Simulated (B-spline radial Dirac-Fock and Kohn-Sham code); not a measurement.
**Auger decay of the L3 hole in Rf²⁺**

System: Rf²⁺, configuration 1s2 2s2 2p6 3s2 3p6 3d10 4s2 4p6 4d10 4f14 5s2 5p6 5d10 5f14 6s2 6p6 7s2 (predicted ground configuration).

Calculated with a B-spline atomic structure program, using a relativistic independent-particle model: LDA orbitals of the hole state, radiative multipoles to third order, Auger rates from the Coulomb interaction with a continuum orbital, Dirac-Fock energies. Kinetic energies are configuration averages from the vacuum level; the two-hole energies are estimated from single-hole states.

| transition | kinetic energy (eV) | width (meV) | share (%) |
| --- | --- | --- | --- |
| L3-M1M3 | 8533.2 | 173 | 3.3 |
| L3-M2M3 | 8978.5 | 297 | 5.6 |
| L3-M1M5 | 9530.1 | 82.2 | 1.6 |
| L3-M2M5 | 9982.5 | 81.9 | 1.5 |
| L3-M3M3 | 10686.1 | 302 | 5.7 |
| L3-M3M4 | 11380.3 | 347 | 6.6 |
| L3-M3M5 | 11701.7 | 408 | 7.7 |
| L3-M4M5 | 12383.1 | 889 | 16.8 |
| L3-M5M5 | 12701.2 | 538 | 10.2 |
| L3-M3N3 | 15185.9 | 133 | 2.5 |
| L3-M3N4 | 15519.5 | 85.7 | 1.6 |
| L3-M3N5 | 15603.8 | 99.2 | 1.9 |
| L3-M5N3 | 16199.2 | 74.6 | 1.4 |
| L3-M4N5 | 16304.3 | 153 | 2.9 |
| L3-M5N4 | 16533.4 | 185 | 3.5 |
| L3-M5N5 | 16618.9 | 214 | 4.0 |

The listed channels hold 77 % of the non-radiative rate. Summed by principal shells, of 5.30 eV in all: LMM 60.7 %, LMN 28.1 %, LMO 6.3 %, LNN 2.9 %, LNO 1.3 %, LMP 0.4 %.
